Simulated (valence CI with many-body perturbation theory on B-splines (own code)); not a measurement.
Ladder of approximations for No⁸⁰⁺

Calculated by relativistic CI+MBPT: four valence electrons over a frozen Dirac-Fock core [Ar], radial functions for each j: 9 s, 9 p, 10 d, 8 f, 5 g, 3 h, 1 i, with the one-electron correlation potential Σ1, the two-electron term Σ2, the three-electron term Σ3, Breit, model QED; selected CI, second order for the rest (own B-spline code, finite nucleus).

The last digits are not significant, and no measured levels were compared; by estimate large intervals hold to a few tenths of a per cent, small ones and those within an open d or f shell to about a per cent. Only levels of the ground parity were solved; by the run's estimate the other parity begins above the list, which can be wrong where configurations are misplaced.

Each rung adds one term. CI alone is the Dirac-Coulomb CI over the frozen core; QED comes last and gives the full result, which names the levels. Energies are above (3d3/2^4) J=0 on the same rung, in eV.

Levels are named by their leading jj configuration (3d3/2^4 stands for four electrons in 3d with j = 3/2), which in mixed levels can hold well under half, so a name can repeat and another be missing.

```csv
Level,CI alone,Σ1,Σ2,Σ3,Breit,QED,Full
(3d3/2^3 3d5/2) J=1,318.02,+0.745,+0.996,+0.152,-6.088,+0.752,314.58
(3d3/2^3 3d5/2) J=4,338.15,+0.749,+0.991,-0.005,-11.169,+0.753,329.46
(3d3/2^3 3d5/2) J=2,344.43,+0.753,+0.601,+0.186,-8.260,+0.755,338.46
(3d3/2^3 3d5/2) J=3,348.96,+0.753,+0.652,+0.077,-8.584,+0.754,342.62
```

The middle columns are the shifts that each term adds.

**Question.** How does the ionisation energy move along the ladder, and which term matters most?

**Answer.** CI alone 11205, + Σ1 11208, + Σ2 11217, + Σ3 11218, + Breit 11201, + QED 11202 eV. The largest step is Breit, -17 eV. NIST lists 11200 ± 150 eV (theoretical).

Timing: the run behind this took 63 s on one thread of Intel Xeon Platinum 8259CL (Skylake/Cascade Lake). The host was shared with other jobs, which can slow a run.
